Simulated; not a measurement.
Program: an electronic-structure code. Geometries: PBE0-D4/def2-TZVP. ΔE: electronic, gas phase. CBS: MP2 limit from def2 TZ/QZ plus the TZ coupled-cluster correction, frozen cores. Each species was taken in one conformer, which may not be the lowest. Close contacts that the SMILES don't draw, and that count in the energies: H···Al 1.99 Å in `B[NH][AlH][Cl]`.

Consider the redistribution: `NB(F)[SiH3]` + `B[NH][AlH][Cl]` → `NB(F)[SiH2]Cl` + `B[NH][AlH2]`.

`NB(F)[SiH3]`:

```xyz
9

N     1.192   -0.784   -0.835
B     0.584    0.373   -0.358
F     1.161    1.549   -0.653
Si   -1.116    0.341    0.754
H     2.037   -0.766   -1.385
H     0.827   -1.704   -0.661
H    -0.885    0.932    2.101
H    -2.202    1.117    0.095
H    -1.597   -1.058    0.941
```

`B[NH][AlH][Cl]`:

```xyz
8

B     0.724    0.309    0.887
N    -0.583   -0.102    0.804
Al   -0.519   -0.095   -1.005
Cl   -0.137   -1.911   -1.992
H     1.215    0.520   -0.250
H     1.444    0.488    1.819
H    -1.155   -0.347    1.593
H    -0.988    1.137   -1.854
```

`NB(F)[SiH2]Cl`:

Z-matrix (Å, degrees):
```
Si
Cl 1 2.077
B 1 2.028 2 107.6
H 1 1.485 2 107.2 3 -122.0
H 1 1.485 2 107.1 3 122.0
F 3 1.342 1 119.7 2 -179.7
N 3 1.386 1 121.0 2 0.4
H 7 1.006 3 121.9 1 -0.0
H 7 1.008 3 123.1 1 179.9
```

`B[NH][AlH2]`:

Z-matrix (Å, degrees):
```
B
N 1 1.403
H 1 1.201 2 118.6
H 1 1.200 2 120.9 3 180.0
Al 2 1.803 1 124.4 3 -0.0
H 2 1.012 1 115.8 3 -180.0
H 5 1.577 2 118.3 1 0.1
H 5 1.583 2 117.1 1 -179.8
```

| species | CCSD/CBS(def2) energy (Eh) |
| --- | --- |
| `NB(F)[SiH3]` | -471.44446 |
| `B[NH][AlH][Cl]` | -783.80191 |
| `NB(F)[SiH2]Cl` | -930.67138 |
| `B[NH][AlH2]` | -324.55052 |

(1) Work out ΔE.

Largest T1 diagnostic among the species: 0.013.

Answers

(1) ΔE = (-930.67138) + (-324.55052) − (-471.44446) − (-783.80191) = 0.02447 Eh = +15.4 kcal/mol. CCSD(T)/CBS gives +15.9 kcal/mol.

In def2-TZVPP, CCSD(T) changes the Hartree–Fock value by +3.8 kcal/mol (the triples alone add +0.5 kcal/mol) and MP2 changes it by +3.4 kcal/mol.

Wall-clock times of runs on species here (8 to 9 atoms): PBE0-D4/def2-TZVPP single point (4 runs), 1.6 to 2.8 s each on 2 to 4 threads; PBE0-D4/def2-TZVP relaxation (4 runs), 9.5 to 25 s each on 2 to 4 threads; CCSD(T)/def2-TZVPP single point (4 runs), 15 s to 1.9 min each on 2 to 4 threads; PBE0-D4/def2-TZVP vibrational analysis (3 runs), 48 to 89 s each on 2 threads. They ran on various Arm Neoverse and Intel Xeon processors. The hosts were shared with other jobs. The program was a development build.
